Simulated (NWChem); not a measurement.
```json
[
 {"": "A", "SMILES": "[SiH](Cl)(O)Br", "formula": "SiH2OBrCl", "geometry optimised at": "PBE0/def2-SVP"},
 {"": "B", "SMILES": "[NH2][Be][Br]", "formula": "BeNH2Br", "geometry optimised at": "B3LYP/6-31G* (spherical d)"},
 {"": "C", "SMILES": "[Mg]([NH2])[SiH3]", "formula": "MgSiNH5", "geometry optimised at": "PBE0/def2-SVP"},
 {"": "D", "SMILES": "F[SiH](O)C=C", "formula": "C2H5FOSi", "geometry optimised at": "B3LYP/6-31G* (spherical d)"}
]
```

Task: Rank by dipole moment, lowest first, as NWChem gives it at TPSS/def2-SVP. Flexible species stand in one conformer each, which need not be the lowest.

Result: A (1.18 D), C (1.78 D), D (2.16 D), B (2.42 D)
